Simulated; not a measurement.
Compare A (`[SiH3]N=C=CS`) with its isomer B (`C1=N[SiH2]CS1`).

Program: an electronic-structure code. Geometries: PBE0-D4/def2-TZVP. ΔE: electronic, gas phase. CCSD(T)/CBS is the MP2 limit (def2-TZVPP, def2-QZVPP) plus CCSD(T) − MP2 in def2-TZVPP, frozen cores. Functionals use def2-TZVPP. B3LYP here is the variant with VWN-RPA as its local correlation; programs differ in this. Each species was taken in one conformer, which may not be the lowest.

Problem. Which isomer does CCSD(T)/CBS put lower? Give the gap. (An estimate is asked.)

Solution. The program gave: B, by 140.4 kJ/mol.

Problem. Give E(B) − E(A) in kJ/mol with PBE0-D4, CCSD/def2-TZVPP, HF/def2-TZVPP, B3LYP-D4, ωB97M-V, B2PLYP, B3LYP. (An estimate is asked.)

Solution. The calculation gave: PBE0-D4 -141.5, CCSD/def2-TZVPP -129.9, HF/def2-TZVPP -99.3, B3LYP-D4 -118.0, ωB97M-V -132.6, B2PLYP -121.0, B3LYP -108.4. None reverses the order clearly.

Largest T1 diagnostic: 0.015.

From PBE to PBE0 (25 % exact exchange), in def2-TZVPP and without D4, E(B) − E(A) moves by −6.6 kJ/mol. In def2-TZVPP, CCSD(T) changes the Hartree–Fock value by −35.6 kJ/mol (the triples alone add −5.0 kJ/mol) and MP2 changes it by −40.0 kJ/mol.

Wall times of runs on species here (10 atoms): PBE0-D4/def2-TZVPP single point (2 runs), 3 to 3.1 s each; B97M-V/def2-TZVPP single point, 8 s; PBE0-D4/def2-TZVP relaxation (2 runs), 30 to 33 s each; PBE0-D4/def2-TZVP vibrational analysis, 2.2 min. They ran on 4 threads of Arm Neoverse V1. The hosts were shared, so the times are rough. The program was a development build.
